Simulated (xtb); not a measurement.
xtb input:

```bash
xtb mol.xyz --gfn 1 --sp --chrg -1 --uhf 0
```
mol.xyz:
```
3

O      0.84597041    -0.68243539    -0.03783429
N      0.21645173     0.40634314    -0.02885563
O     -1.03536567     0.32688515     0.06308297
```

Which total energy does the run end on?

-12.69334 Eh (GFN1-xTB).

It need not be the lowest isomer of its formula. Whether it binds its extra electron was not tested at this geometry.
